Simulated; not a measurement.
Reactions of C$_{4}$H$_{7}$FO, SMILES `COC(C)=CF`.

Calculated with an electronic-structure code (gas phase, PBE0-D4/def2-TZVP geometries, no zero-point term in ΔE). CCSD(T)/CBS adds triple-zeta CCSD(T) − MP2 to the extrapolated MP2 energy (def2 sets, frozen cores). This one scheme is used for every species, atoms too. Double bonds are as drawn, so ΔE can hold a change between cis and trans. DFT in def2-TZVPP. No spin–orbit coupling; open shells (•) take unrestricted orbitals. Spin–orbit coupling would lower the free atoms: a little for C, F, O. For Br outer-core shells are correlated without core-valence functions, so the limit isn't a true one: a few kJ/mol of doubt a bond, and 10 to 20 or more in all where bonds break to atoms. Scalar relativity is left out up to krypton. Each species was taken in one conformer, which may not be the lowest.

```
                                                        reaction  CCSD(T)/CBS(def2) (eV)
                  `CO/C(C)=C\F` → `CO/C=C/F` + `[CH2]` (triplet)                    4.70
`CO/C(C)=C\F` + `[NH2][AlH][OH]` → `C[O][AlH][NH2]` + `CO/C=C/F`                       ?
                                   `CO/C(C)=C\F` → `CC/C=C(/O)F`                   -0.70
                                      `CO/C(C)=C\F` → `FC1CCOC1`                   -0.81
                       `CO/C(C)=C\F` + H–F → `CO/C(F)=C/F` + CH₄                    0.50
                     `CO/C(C)=C\F` + HBr → `C/C(Br)=C\F` + CH₃OH                       ?
                                       `CO/C(C)=C\F` → `C=CCOCF`                   -0.17
                           `CO/C(C)=C\F` → 4 C• + F• + 7 H• + O•                       ?
                           `CO/C(C)=C\F` + H₂ → `CO/C=C/F` + CH₄                   -0.51
                                   `CO/C(C)=C\F` → `CC(C)(F)C=O`                   -1.09
```

Q: Fill in the missing values. (Estimate.)

A: The calculation gave: `CO/C(C)=C\F` + `[NH2][AlH][OH]` → `C[O][AlH][NH2]` + `CO/C=C/F`: +0.85 eV; `CO/C(C)=C\F` + HBr → `C/C(Br)=C\F` + CH₃OH: -0.07 eV; `CO/C(C)=C\F` → 4 C• + F• + 7 H• + O•: +54.35 eV.

Largest T1 diagnostic: 0.013, for `CC(C)(F)C=O`.

Wall-clock times of runs on species here (2 to 13 atoms): PBE0-D4/def2-TZVPP single point (16 runs), 0.05 to 5.5 s each on 2 to 4 threads; PBE0-D4/def2-TZVP vibrational analysis (10 runs), 0.15 s to 4.8 min each on 2 to 4 threads; PBE0-D4/def2-TZVP relaxation (16 runs), 0.15 to 91 s each on 2 to 4 threads; CCSD(T)/def2-TZVPP single point (16 runs), 0.1 s to 7.5 min each on 2 to 4 threads, plus one NVIDIA H100 GPU for one of the runs. They ran on various AMD EPYC, Arm Neoverse and Intel Xeon processors (where recorded). Some hosts and some GPUs were shared, and the program was a development build.
